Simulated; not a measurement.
```yaml
crystal:
  periodic: [false, false, false]
  atoms:
    - {symbol: C, position_ang: [0.988648, -0.538338, 1.155678]}
    - {symbol: O, position_ang: [-0.243982, -0.371849, 0.499944]}
    - {symbol: Mo, position_ang: [-0.950154, 0.418859, -0.982149]}
    - {symbol: S, position_ang: [-1.880471, -1.036160, -2.173726]}
    - {symbol: S, position_ang: [0.619226, 1.275617, -2.072642]}
    - {symbol: Cl, position_ang: [-2.435309, 2.009369, -0.422341]}
    - {symbol: H, position_ang: [1.754603, 0.094635, 0.699886]}
    - {symbol: H, position_ang: [1.286420, -1.587530, 1.089952]}
    - {symbol: H, position_ang: [0.861008, -0.264605, 2.205388]}
basis:
  gaussian: {orbitals: def2-mTZVPP}
hamiltonian: {xc: {name: r2SCAN0}}
scf: {lower_state_search: off}
```

```sh
$ dft run in.yaml --threads 4 --pin off --events-out ev --progress --plain --max-ram 11315MiB
```

It prints (some lines left out):

```
Functional definition: r2SCAN0
1666 factors; their error is unknown
mean field evaluation 1: about -39178.1741 eV, gradient 5.1e1 eV
mean field evaluation 2: about -39133.1370 eV, gradient 1.7e2 eV
mean field evaluation 4: about -39181.9204 eV, gradient 2.3e1 eV
mean field evaluation 8: about -39183.0975 eV, gradient 2.8e-1 eV
mean field evaluation 16: about -39183.3354 eV, gradient 3.3e-4 eV
mean field -39183.33536555 eV, -1439.9610152652 hartree, gradient 9.1e-6 eV, S^2 0.000000; 0 other end points of the search recorded, 0 dependent functions left out
reference -39183.33537738 eV, -1439.9610156999 hartree; 40, 40 occupied and 132, 132 virtual orbitals, 1666 factors
Total energy: -39183.33537738 eV, -1439.9610156999 hartree
Checks for a lower state left out: stability, starts, cluster_reference, orbital_swaps, neighbouring_geometries, increment
```

Run time 1.2 s (4 threads of an AMD EPYC 9R45 on a shared host); peak host memory 0.56 GiB.
